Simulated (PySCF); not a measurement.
A survey of 31P NMR shifts

Computational details: NMR shieldings at PBE0/pcSseg-1/GIAO, coordinates at the GFN2-xTB level, in PySCF (a single conformation, one averaged value for each set of equivalent atoms, non-relativistic, no solvent model).

Shieldings were converted by a linear fit to measured shifts: 31P: δ = 270.09 − 0.828σ (rms 18.1 ppm, 64 shifts vs H3PO4, solution or neat liquid). A few per cent of atoms miss by over 2 rms, more outside the fitted compound classes.

Question: Give the 31P shifts of `FC(F)(F)P1CC([SiH3])C1`, `C[P@](=O)(C[SiH3])C(F)(F)F`, `FP(F)P(C(F)(F)F)C(F)(F)F`, `C=CC/P=P/N(C)C`.

Answer: 
```csv
compound,environment,δ (ppm)
FC(F)(F)P1CC([SiH3])C1,"phosphorus bonded to 3 C, in a 4-membered ring",26.2
C[P@](=O)(C[SiH3])C(F)(F)F,"phosphorus bonded to 3 C, O",18.4
[F:1][P:2]([F:3])[P:4]([C:5]([F:6])([F:7])[F:8])[C:9]([F:10])([F:11])[F:12],"P2: phosphorus bonded to 2 F, P",235.2
[F:1][P:2]([F:3])[P:4]([C:5]([F:6])([F:7])[F:8])[C:9]([F:10])([F:11])[F:12],"P4: phosphorus bonded to 2 C, P",1.8
[CH2:1]=[CH:2][CH2:3]/[P:4]=[P:5]/[N:6]([CH3:7])[CH3:8],"P5: phosphorus bonded to N, P",455.2
[CH2:1]=[CH:2][CH2:3]/[P:4]=[P:5]/[N:6]([CH3:7])[CH3:8],"P4: phosphorus bonded to C, P",276.2
```

Run times: 4 timed runs behind this (PBE0/pcSseg-1 NMR shielding; inputs of 12 to 19 atoms) took 52 s to 2.1 min of wall time each, on one thread (processor not recorded).
